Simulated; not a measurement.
Reactions of H₁₀Si₄ (`[SiH3][SiH2][SiH2][SiH3]`).

Calculated with an electronic-structure code (gas phase, PBE0-D4/def2-TZVP geometries, no zero-point term in ΔE). CCSD(T)/CBS adds triple-zeta CCSD(T) − MP2 to the extrapolated MP2 energy (def2 sets, frozen cores). This one scheme is used for every species. DFT in def2-TZVPP. B3LYP here is the variant with VWN-RPA as its local correlation; programs differ in this. def2 core potentials past Kr. For Ge, Se, Sn outer-core shells are correlated without core-valence functions, which leaves a few kJ/mol of doubt a bond. Scalar relativity is left out up to krypton. One conformer a species, not always the lowest.

```tsv
reaction	PBE-D4 (kcal/mol)	ωB97M-V (kcal/mol)	B3LYP-D4 (kcal/mol)	MP2/CBS(def2) (kcal/mol)
`[SiH3][SiH2][SiH2][SiH3]` + `[BH2][SnH2][NH2]` → `[BH2][SnH2][SiH3]` + `N[SiH2][SiH2][SiH3]`	-15.6	-17.9	-17.1	-18.1
`[SiH3][SiH2][SiH2][SiH3]` + `[SiH3][GeH3]` → `[SiH3][SiH2][SiH2][SiH2][GeH3]` + SiH₄	-2.1	-2.2	-2.4	-3.0
`[SiH3][SiH2][SiH2][SiH3]` + H₂ → trisilane + SiH₄	0.7	-4.0	-2.9	-2.2
`[SiH3][SiH2][SiH2][SiH3]` + `NC(O)(O)F` → `NC(O)(F)O[SiH3]` + trisilane	-11.4	-18.1	-17.2	-18.7
`[SiH3][SiH2][SiH2][SiH3]` + `B[SeH]` → `B[Se][SiH2][SiH3]` + disilane	-7.6	-10.8	-9.9	-12.8
`[SiH3][SiH2][SiH2][SiH3]` + `B[N]([GeH3])C=C` → `BN([SiH3])C=C` + `[SiH3][SiH2][SiH2][GeH3]`	-10.3	-12.4	-11.8	-12.2
`[SiH3][SiH2][SiH2][SiH3]` + `N=C(O)F` → `O/C(F)=N/[SiH3]` + trisilane	-5.5	-10.6	-9.9	-11.5
`[SiH3][SiH2][SiH2][SiH3]` → trisilane + `[SiH2]`	62.2	56.5	57.7	62.4
`[SiH3][SiH2][SiH2][SiH3]` + `BB(C)CC` → `CCB(C)[SiH3]` + `B[SiH2][SiH2][SiH3]`	7.8	7.6	7.9	7.2
`[SiH3][SiH2][SiH2][SiH3]` + H–F → `F[SiH2][SiH3]` + disilane	-19.6	-26.3	-25.5	-24.5
```

(1) Give the CCSD(T)/CBS values in the same order. (An estimate is asked.)

Largest T1 diagnostic: 0.014, for `B[SiH2][SiH2][SiH3]`.

Answers

(1) The calculation gave: -16.8, -2.4, -2.6, -17.2, -10.7, -11.5, -9.5, 58.6, 7.2, -24.1 kcal/mol.

Wall times of runs on species here (2 to 17 atoms): PBE-D4/def2-TZVPP single point (25 runs), 0.1 to 9.5 s each on 2 to 8 threads, plus one NVIDIA H100 GPU for 3 of the runs; PBE0-D4/def2-TZVP vibrational analysis (19 runs), 0.15 s to 3.4 min each on 2 to 8 threads, plus one NVIDIA H100 GPU for one of the runs. They ran on various AMD EPYC, Arm Neoverse and Intel Xeon processors (where recorded). Some hosts and some GPUs were shared with other jobs. The program was a development build.
